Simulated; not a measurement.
Reactions of C2H8BNO2, SMILES `COB(N)OC`.

Calculated with an electronic-structure code (gas phase, PBE0-D4/def2-TZVP geometries, no zero-point term in ΔE). CCSD(T)/CBS is the MP2 limit (def2-TZVPP, def2-QZVPP) plus CCSD(T) − MP2 in def2-TZVPP, frozen cores. This one scheme is used for every species. No spin–orbit coupling; open shells (•) take unrestricted orbitals. def2 core potentials past Kr. For Br, Sn outer-core shells are correlated without core-valence functions, which leaves a few kJ/mol of doubt a bond. Scalar relativity is left out up to krypton. One conformer a species, not always the lowest.

Problem. Order these by ΔE at CCSD(T)/CBS, lowest first. (An estimate is asked.)
A. `COB(N)OC` + `[NH2][SnH]([F])[Cl]` → `COB(N)N` + `C[O][SnH]([F])[Cl]`
B. `COB(N)OC` + HBr → `COB(N)Br` + CH₃OH
C. `COB(N)OC` + H–F → `COB(F)OC` + NH₃
D. `COB(N)OC` → `CO[B]N`• + `C[O]`•
E. `COB(N)OC` + H₂O → `COB(N)O` + CH₃OH
F. `COB(N)OC` + H–F → `COB(N)F` + CH₃OH
G. `COB(N)OC` + `CSC` → `CCSC` + `COB(N)O`

Solution. G (-59.8 kJ/mol), C (-48.3 kJ/mol), F (-20.0 kJ/mol), E (+3.7 kJ/mol), A (+17.3 kJ/mol), B (+30.2 kJ/mol), D (+581.2 kJ/mol).

Largest T1 diagnostic: 0.019, for `C[O]`•.

Wall times of runs on species here (2 to 14 atoms): PBE0-D4/def2-TZVPP single point (17 runs), 0.15 to 6 s each; PBE0-D4/def2-TZVP vibrational analysis (15 runs), 0.8 s to 4.1 min each. They ran on 2 to 8 threads of various AMD EPYC, Arm Neoverse and Intel Xeon processors (where recorded). Some hosts were shared, and the program was a development build.
